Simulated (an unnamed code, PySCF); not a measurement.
This triplet lies 0.57 eV below the relaxed singlet at the level B3LYP/cc-pVTZ // PBE0-D3(BJ)/def2-TZVP (unnamed code).

```xyz
7

C      3.0711    -0.5727    -0.1633
N      1.8943    -0.3871     0.0392
C      0.6764    -0.2064     0.3020
Si    -1.0683     0.2107     0.0076
H     -1.7390     0.2803     1.3259
H     -1.6879    -0.8478    -0.8286
H     -1.1466     1.5230    -0.6828
```

Charge 0, multiplicity 3.

Give the Mulliken and meta-Löwdin atomic charges from PySCF with PBE0-D3(BJ)/def2-TZVP.


```json
[
 {"atom": "C1", "Mulliken (e)": "-0.21", "meta-Löwdin (e)": "-0.12"},
 {"atom": "N2", "Mulliken (e)": "0.07", "meta-Löwdin (e)": "0.02"},
 {"atom": "C3", "Mulliken (e)": "-0.04", "meta-Löwdin (e)": "-0.18"},
 {"atom": "Si4", "Mulliken (e)": "0.18", "meta-Löwdin (e)": "0.50"},
 {"atom": "H5", "Mulliken (e)": "0.00", "meta-Löwdin (e)": "-0.07"},
 {"atom": "H6", "Mulliken (e)": "0.00", "meta-Löwdin (e)": "-0.07"},
 {"atom": "H7", "Mulliken (e)": "0.01", "meta-Löwdin (e)": "-0.07"}
]
```
